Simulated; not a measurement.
Molecular dynamics of CH$_{5}$B$_{2}$N

The input (input.yaml):

```yaml
crystal:
  periodic: [false, false, false]
  atoms:
    - { symbol: "N", position_ang: [-0.594567, 1.215414, -0.94007] }
    - { symbol: B, position_ang: [0.129987, 0.283631, -0.248506] }
    - { symbol: B, position_ang: [1.227679, -0.730427, 0.009192] }
    - { symbol: C, position_ang: [-0.081289, -0.825094, 0.873874] }
    - { symbol: H, position_ang: [-0.253895, 1.732852, -1.743251] }
    - { symbol: H, position_ang: [-1.534415, 1.58774, -0.65129] }
    - { symbol: H, position_ang: [2.30255, -1.150989, 0.078949] }
    - { symbol: H, position_ang: [-0.955014, -1.362009, 0.46383] }
    - { symbol: H, position_ang: [-0.161671, -0.727593, 1.954585] }
basis:
  gaussian: { orbitals: STO-3G }
hamiltonian:
  xc: pbe0
md:
  timestep: 1.0
  n_steps: 266
  ensemble: nvt_langevin
  temperature: 100.0
  initial_velocities: maxwell_boltzmann
  seed: 447149
  friction: 0.001
```

Run as:

```bash
$ dft run input.yaml --threads 1 --pin off --max-ram 2048MiB --backend cpu --events-out ev --progress --plain --runs-dir out
```

It goes on from the last frame of an earlier run, with new velocities.

Output, in part (one step line in 5, the closing report, with atoms numbered from 0):

```
md step     0: t =     0.00 fs  T =    88.9 K  F+E_penalty+E_count = -3905.04087412 eV  E_kin = 0.103408 eV  (22 SCF iters)
md step     5: t =     5.00 fs  T =   199.5 K  F+E_penalty+E_count = -3905.16941876 eV  E_kin = 0.232062 eV  (27 SCF iters)
md step    10: t =    10.00 fs  T =   181.7 K  F+E_penalty+E_count = -3905.15635935 eV  E_kin = 0.211437 eV  (26 SCF iters)
md step    15: t =    15.00 fs  T =   104.3 K  F+E_penalty+E_count = -3905.06437323 eV  E_kin = 0.121367 eV  (27 SCF iters)
md step    20: t =    20.00 fs  T =   135.0 K  F+E_penalty+E_count = -3905.09288430 eV  E_kin = 0.156994 eV  (26 SCF iters)
md step    25: t =    25.00 fs  T =   119.5 K  F+E_penalty+E_count = -3905.08570227 eV  E_kin = 0.139051 eV  (27 SCF iters)
md step    30: t =    30.00 fs  T =   167.5 K  F+E_penalty+E_count = -3905.14423215 eV  E_kin = 0.194876 eV  (26 SCF iters)
md step    35: t =    35.00 fs  T =   194.8 K  F+E_penalty+E_count = -3905.17421238 eV  E_kin = 0.226661 eV  (26 SCF iters)
md step    40: t =    40.00 fs  T =    98.0 K  F+E_penalty+E_count = -3905.06569557 eV  E_kin = 0.114006 eV  (26 SCF iters)
md step    45: t =    45.00 fs  T =   105.5 K  F+E_penalty+E_count = -3905.06962826 eV  E_kin = 0.122684 eV  (26 SCF iters)
md step    50: t =    50.00 fs  T =   158.8 K  F+E_penalty+E_count = -3905.12885663 eV  E_kin = 0.184730 eV  (27 SCF iters)
md step    55: t =    55.00 fs  T =   127.8 K  F+E_penalty+E_count = -3905.10605777 eV  E_kin = 0.148688 eV  (26 SCF iters)
md step    60: t =    60.00 fs  T =   119.8 K  F+E_penalty+E_count = -3905.09404887 eV  E_kin = 0.139336 eV  (27 SCF iters)
md step    65: t =    65.00 fs  T =   148.9 K  F+E_penalty+E_count = -3905.12374014 eV  E_kin = 0.173258 eV  (27 SCF iters)
md step    70: t =    70.00 fs  T =   144.5 K  F+E_penalty+E_count = -3905.12235481 eV  E_kin = 0.168103 eV  (26 SCF iters)
md step    75: t =    75.00 fs  T =   145.4 K  F+E_penalty+E_count = -3905.11903199 eV  E_kin = 0.169132 eV  (27 SCF iters)
md step    80: t =    80.00 fs  T =   147.8 K  F+E_penalty+E_count = -3905.12899323 eV  E_kin = 0.171966 eV  (27 SCF iters)
md step    85: t =    85.00 fs  T =   169.1 K  F+E_penalty+E_count = -3905.14413239 eV  E_kin = 0.196728 eV  (27 SCF iters)
md step    90: t =    90.00 fs  T =   144.9 K  F+E_penalty+E_count = -3905.12005444 eV  E_kin = 0.168611 eV  (24 SCF iters)
md step    95: t =    95.00 fs  T =   152.5 K  F+E_penalty+E_count = -3905.12280117 eV  E_kin = 0.177416 eV  (27 SCF iters)
md step   100: t =   100.00 fs  T =   148.0 K  F+E_penalty+E_count = -3905.12071393 eV  E_kin = 0.172146 eV  (27 SCF iters)
md step   105: t =   105.00 fs  T =   106.6 K  F+E_penalty+E_count = -3905.06488275 eV  E_kin = 0.124055 eV  (27 SCF iters)
md step   110: t =   110.00 fs  T =   138.4 K  F+E_penalty+E_count = -3905.10661814 eV  E_kin = 0.160956 eV  (26 SCF iters)
md step   115: t =   115.00 fs  T =   154.3 K  F+E_penalty+E_count = -3905.12969289 eV  E_kin = 0.179533 eV  (27 SCF iters)
md step   120: t =   120.00 fs  T =   143.1 K  F+E_penalty+E_count = -3905.11455863 eV  E_kin = 0.166483 eV  (27 SCF iters)
md step   125: t =   125.00 fs  T =   124.1 K  F+E_penalty+E_count = -3905.09320654 eV  E_kin = 0.144334 eV  (27 SCF iters)
md step   130: t =   130.00 fs  T =    98.7 K  F+E_penalty+E_count = -3905.07113747 eV  E_kin = 0.114772 eV  (27 SCF iters)
md step   135: t =   135.00 fs  T =   145.6 K  F+E_penalty+E_count = -3905.12529505 eV  E_kin = 0.169390 eV  (27 SCF iters)
md step   140: t =   140.00 fs  T =   216.0 K  F+E_penalty+E_count = -3905.20291047 eV  E_kin = 0.251262 eV  (26 SCF iters)
md step   145: t =   145.00 fs  T =   107.1 K  F+E_penalty+E_count = -3905.07793948 eV  E_kin = 0.124546 eV  (26 SCF iters)
md step   150: t =   150.00 fs  T =    94.7 K  F+E_penalty+E_count = -3905.05623951 eV  E_kin = 0.110178 eV  (27 SCF iters)
md step   155: t =   155.00 fs  T =   161.5 K  F+E_penalty+E_count = -3905.13215156 eV  E_kin = 0.187929 eV  (26 SCF iters)
md step   160: t =   160.00 fs  T =   161.2 K  F+E_penalty+E_count = -3905.13980632 eV  E_kin = 0.187493 eV  (26 SCF iters)
md step   165: t =   165.00 fs  T =   127.1 K  F+E_penalty+E_count = -3905.09494949 eV  E_kin = 0.147916 eV  (27 SCF iters)
md step   170: t =   170.00 fs  T =   120.2 K  F+E_penalty+E_count = -3905.08902413 eV  E_kin = 0.139846 eV  (26 SCF iters)
md step   175: t =   175.00 fs  T =   171.0 K  F+E_penalty+E_count = -3905.14918174 eV  E_kin = 0.198873 eV  (27 SCF iters)
md step   180: t =   180.00 fs  T =   112.2 K  F+E_penalty+E_count = -3905.07690748 eV  E_kin = 0.130565 eV  (24 SCF iters)
md step   185: t =   185.00 fs  T =   117.1 K  F+E_penalty+E_count = -3905.08503963 eV  E_kin = 0.136177 eV  (27 SCF iters)
md step   190: t =   190.00 fs  T =   186.1 K  F+E_penalty+E_count = -3905.17432280 eV  E_kin = 0.216495 eV  (27 SCF iters)
md step   195: t =   195.00 fs  T =   150.5 K  F+E_penalty+E_count = -3905.13631291 eV  E_kin = 0.175034 eV  (27 SCF iters)
md step   200: t =   200.00 fs  T =   107.3 K  F+E_penalty+E_count = -3905.08507199 eV  E_kin = 0.124864 eV  (27 SCF iters)
md step   205: t =   205.00 fs  T =   160.9 K  F+E_penalty+E_count = -3905.14454169 eV  E_kin = 0.187183 eV  (27 SCF iters)
md step   210: t =   210.00 fs  T =   104.4 K  F+E_penalty+E_count = -3905.08323751 eV  E_kin = 0.121428 eV  (26 SCF iters)
md step   215: t =   215.00 fs  T =   126.0 K  F+E_penalty+E_count = -3905.11423251 eV  E_kin = 0.146555 eV  (27 SCF iters)
md step   220: t =   220.00 fs  T =   135.9 K  F+E_penalty+E_count = -3905.11553631 eV  E_kin = 0.158147 eV  (27 SCF iters)
md step   225: t =   225.00 fs  T =    98.6 K  F+E_penalty+E_count = -3905.07032234 eV  E_kin = 0.114711 eV  (28 SCF iters)
md step   230: t =   230.00 fs  T =   145.2 K  F+E_penalty+E_count = -3905.12777588 eV  E_kin = 0.168906 eV  (26 SCF iters)
md step   235: t =   235.00 fs  T =   154.3 K  F+E_penalty+E_count = -3905.14732334 eV  E_kin = 0.179521 eV  (23 SCF iters)
md step   240: t =   240.00 fs  T =    91.2 K  F+E_penalty+E_count = -3905.07712272 eV  E_kin = 0.106091 eV  (27 SCF iters)
md step   245: t =   245.00 fs  T =   140.1 K  F+E_penalty+E_count = -3905.13147070 eV  E_kin = 0.163040 eV  (27 SCF iters)
md step   250: t =   250.00 fs  T =   124.4 K  F+E_penalty+E_count = -3905.11673449 eV  E_kin = 0.144751 eV  (27 SCF iters)
md step   255: t =   255.00 fs  T =   114.3 K  F+E_penalty+E_count = -3905.10892031 eV  E_kin = 0.132975 eV  (27 SCF iters)
md step   260: t =   260.00 fs  T =   122.8 K  F+E_penalty+E_count = -3905.11991358 eV  E_kin = 0.142825 eV  (27 SCF iters)
md step   265: t =   265.00 fs  T =   158.2 K  F+E_penalty+E_count = -3905.15933048 eV  E_kin = 0.184068 eV  (26 SCF iters)
md step   266: t =   266.00 fs  T =   157.0 K  F+E_penalty+E_count = -3905.15659024 eV  E_kin = 0.182587 eV  (24 SCF iters)
Total energy: -3905.15660800 eV, -143.5118583338 hartree
Atom 0 at    -0.803516     1.184915    -0.829440 Å, force     0.129565    -0.344788     0.194913 eV/Å
Atom 1 at     0.056532     0.250945    -0.273218 Å, force    -1.279585     0.694605    -0.372020 eV/Å
Atom 2 at     1.328817    -0.491190     0.240438 Å, force    -0.217367    -1.063446     0.472129 eV/Å
Atom 3 at    -0.073992    -1.209682     0.312302 Å, force     1.071712     0.462641    -0.247331 eV/Å
Atom 4 at    -0.486249     1.962022    -1.439771 Å, force     0.031441     0.138715     0.076947 eV/Å
Atom 5 at    -1.845935     1.208389    -0.699218 Å, force     0.573226    -0.223837    -0.145404 eV/Å
Atom 6 at     2.340114    -0.516165     0.870490 Å, force    -0.658160     0.023902    -0.385836 eV/Å
Atom 7 at    -0.452211    -1.818595    -0.530829 Å, force     0.194454     0.352885    -0.043214 eV/Å
Atom 8 at    -0.498545    -1.628074     1.221894 Å, force     0.154715    -0.040676     0.449817 eV/Å
Dipole moment:    -0.395838     0.292042    -0.279671 e Å
```

All steps were run. The mean temperature of the second half is 35 % above the set value. A run of 0.27 ps of so small a system gives no equilibrium averages. Limits of this set-up: minimal basis.

The same pairs are bonded in the first frame and the last. Pairs count as bonded within 1.25 times the sum of covalent radii (0.12 Å more for H–H).

Last frame:

```xyz
9
Properties=species:S:1:pos:R:3
N -0.803 1.185 -0.829
B 0.057 0.251 -0.273
B 1.329 -0.491 0.240
C -0.074 -1.210 0.312
H -0.486 1.962 -1.440
H -1.846 1.208 -0.699
H 2.340 -0.516 0.871
H -0.452 -1.819 -0.531
H -0.498 -1.628 1.222
```

Time of the run: 9.5 min on 1 thread of Intel(R) Xeon(R) Platinum 8259CL CPU @ 2.50GHz (Skylake/Cascade Lake), on a shared host, peak memory 0.1 GiB.
